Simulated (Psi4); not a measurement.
C₅H₅Ga, singlet, geometry from GFN2-xTB (such geometries of metal compounds can be far from the true shape); Psi4 with B3LYP/pcseg-1.

The Psi4 input:
```
memory 2 GB

molecule mol {
0 1
Ga    0.820468    0.078348   -0.843935
C    -0.226645   -1.091313    1.117970
C    -1.236943   -0.969814    0.147044
C    -1.527804    0.397400   -0.008801
C    -0.697268    1.120886    0.865807
C     0.106893    0.200811    1.562190
H     0.140499   -2.016411    1.534578
H    -1.776663   -1.785852   -0.307871
H    -2.328606    0.808601   -0.603606
H    -0.752564    2.181502    1.056068
H     0.773428    0.435549    2.377539
no_reorient
}

set {
  basis pcseg-1
  reference rks
}

energy('b3lyp')
print_variables()
```

The log (banner, timings and long lists left out):

```
   => Loading Basis Set <=

    Name: PCSEG-1
    Role: ORBITAL
    Keyword: BASIS

         ---------------------------------------------------------
                                   SCF
               by Justin Turney, Rob Parrish, Andy Simmonett
                          and Daniel G. A. Smith
                              RKS Reference
         ---------------------------------------------------------

  ==> Geometry <==

    Molecular point group: c1
    Full point group: C1

    Geometry (in Angstrom), charge = 0, multiplicity = 1:

       Center              X                  Y                   Z               Mass
    ------------   -----------------  -----------------  -----------------  -----------------
         GA           0.748842740937     0.071508415777    -0.770260874656    68.925573500000
         C           -0.298270259063    -1.098152584223     1.191644125344    12.000000000000
         C           -1.308568259063    -0.976653584223     0.220718125344    12.000000000000
         C           -1.599429259063     0.390560415777     0.064873125344    12.000000000000
         C           -0.768893259063     1.114046415777     0.939481125344    12.000000000000
         C            0.035267740937     0.193971415777     1.635864125344    12.000000000000
         H            0.068873740937    -2.023250584223     1.608252125344     1.007825032230
         H           -1.848288259063    -1.792691584223    -0.234196874656     1.007825032230
         H           -2.400231259063     0.801761415777    -0.529931874656     1.007825032230
         H           -0.824189259063     2.174662415777     1.129742125344     1.007825032230
         H            0.701802740937     0.428709415777     2.451213125344     1.007825032230

  Running in c1 symmetry.

  Rotational constants: A =      0.15070  B =      0.07644  C =      0.07644 [cm^-1]
  Rotational constants: A =   4518.01445  B =   2291.46515  C =   2291.46489 [MHz]
  Nuclear repulsion =  370.954264072004094

  Charge       = 0
  Multiplicity = 1
  Electrons    = 66
  Nalpha       = 33
  Nbeta        = 33

  ==> Algorithm <==

  SCF Algorithm Type is DF.
  DIIS enabled.
  MOM disabled.
  Fractional occupation disabled.
  Guess Type is SAD.
  Energy threshold   = 1.00e-06
  Density threshold  = 1.00e-06
  Integral threshold = 1.00e-12

  ==> Primary Basis <==

  Basis Set: PCSEG-1
    Blend: PCSEG-1
    Number of shells: 56
    Number of basis functions: 122
    Number of Cartesian functions: 129
    Spherical Harmonics?: true
    Max angular momentum: 2

  ==> DFT Potential <==

   => LibXC <=

    Version 7.1.2
    S. Lehtola, C. Steigemann, M. J. T. Oliveira, and M. A. L. Marques,  SoftwareX 7, 1–5 (2018) (10.1016/j.softx.2017.11.002)

   => Composite Functional: B3LYP <=

    B3LYP Hyb-GGA Exchange-Correlation Functional

    P. J. Stephens, F. J. Devlin, C. F. Chabalowski, and M. J. Frisch,  J. Phys. Chem. 98, 11623 (1994) (10.1021/j100096a001)

    Deriv               =              1
    GGA                 =           TRUE
    Meta                =          FALSE

    Exchange Hybrid     =           TRUE
    MP2 Hybrid          =          FALSE

   => Exchange Functionals <=

    0.0800   Slater exchange
    0.7200         Becke 88

   => Exact (HF) Exchange <=

    0.2000               HF

   => Correlation Functionals <=

    0.1900   Vosko, Wilk & Nusair (VWN5_RPA)
    0.8100   Lee, Yang & Parr

   => LibXC Density Thresholds  <==

    XC_HYB_GGA_XC_B3LYP:  1.00E-15

   => Molecular Quadrature <=

    Radial Scheme          =       TREUTLER
    Pruning Scheme         =           NONE
    Nuclear Scheme         =       TREUTLER

    Blocking Scheme        =         OCTREE
    BS radius alpha        =              1
    Pruning alpha          =              1
    Radial Points          =             75
    Spherical Points       =            302
    Total Points           =         233612
    Total Blocks           =           1763
    Max Points             =            256
    Max Functions          =            121
    Weights Tolerance      =       1.00E-15

   => Loading Basis Set <=

    Name: (PCSEG-1 AUX)
    Role: JKFIT
    Keyword: DF_BASIS_SCF

  ==> Integral Setup <==

  SCF_SUBTYPE=INCORE selected. In-core MEM_DF algorithm will be used.
  Using in-core AOs.

  ==> MemDFJK: Density-Fitted J/K Matrices <==

    J tasked:                   Yes
    K tasked:                   Yes
    wK tasked:                   No
    Algorithm:                 Core
    Schwarz Cutoff:           1E-12
    Mask sparsity (%):       2.4053
    Fitting Condition:        1E-10

   => Auxiliary Basis Set <=

  Basis Set: (PCSEG-1 AUX)
    Blend: DEF2-UNIVERSAL-JKFIT
    Number of shells: 215
    Number of basis functions: 731
    Number of Cartesian functions: 916
    Spherical Harmonics?: true
    Max angular momentum: 5

  Minimum eigenvalue in the overlap matrix is 1.3337308188E-03.
  Reciprocal condition number of the overlap matrix is 1.8800017106E-04.
    Using symmetric orthogonalization.

  ==> Pre-Iterations <==

  SCF Guess: Superposition of Atomic Densities via on-the-fly atomic UHF (no occupation information).

   -------------------------
    Irrep   Nso     Nmo
   -------------------------
     A        122     122
   -------------------------
    Total     122     122
   -------------------------

  ==> Iterations <==

                           Total Energy        Delta E     RMS |[F,P]|

   @DF-RKS iter SAD: -2114.20207693012026   -2.11420e+03   0.00000e+00
   @DF-RKS iter   1: -2117.35754843138056   -3.15547e+00   9.86510e-03 DIIS/ADIIS
   @DF-RKS iter   2: -2116.58607934570318    7.71469e-01   1.38942e-02 DIIS/ADIIS
   @DF-RKS iter   3: -2118.13991871594772   -1.55384e+00   2.43015e-03 DIIS/ADIIS
   @DF-RKS iter   4: -2118.19435374344357   -5.44350e-02   8.91931e-04 DIIS/ADIIS
   @DF-RKS iter   5: -2118.20169717466706   -7.34343e-03   1.64410e-04 DIIS/ADIIS
   @DF-RKS iter   6: -2118.20193495250669   -2.37778e-04   2.35983e-05 DIIS
   @DF-RKS iter   7: -2118.20194081240106   -5.85989e-06   3.88272e-06 DIIS
   @DF-RKS iter   8: -2118.20194101550533   -2.03104e-07   4.06321e-07 DIIS
  Energy and wave function converged.

  ==> Post-Iterations <==

   Electrons on quadrature grid:
      Ntotal   =   65.9999852247 ; deviation = -1.478e-05

    Orbital Energies [Eh]
    ---------------------

    Doubly Occupied:

[...]
    Virtual:

[...]
    Final Occupation by Irrep:
              A
    DOCC [    33 ]
    NA   [    33 ]
    NB   [    33 ]

  @DF-RKS Final Energy: -2118.20194101550533

   => Energetics <=

    Nuclear Repulsion Energy =            370.9542640720040936
    One-Electron Energy =               -3681.9262324899318628
    Two-Electron Energy =                1276.6884878999755983
    DFT Exchange-Correlation Energy =     -83.9184604975531840
    Empirical Dispersion Energy =           0.0000000000000000
    VV10 Nonlocal Energy =                  0.0000000000000000
    Total Energy =                      -2118.2019410155053265

Computation Completed

Properties will be evaluated at   0.000000,   0.000000,   0.000000 [a0]

Properties computed using the SCF density matrix

 Multipole Moments:

 ------------------------------------------------------------------------------------
     Multipole            Electronic (a.u.)      Nuclear  (a.u.)        Total (a.u.)
 ------------------------------------------------------------------------------------

 L = 1.  Multiply by 2.5417464519 to convert [e a0] to [Debye]
 Dipole X            :          9.0827893           -8.9332401            0.1495491
 Dipole Y            :          0.8673251           -0.8530518            0.0142733
 Dipole Z            :         -9.3425536            9.1887466           -0.1538070
 Magnitude           :                                                    0.2150006

 ------------------------------------------------------------------------------------

  Variable Map:
  ----------------------------------------------------------------------------
[...]
  Array Variable Map:
  ----------------------------------------------------------------------------
[...]
[...]
```
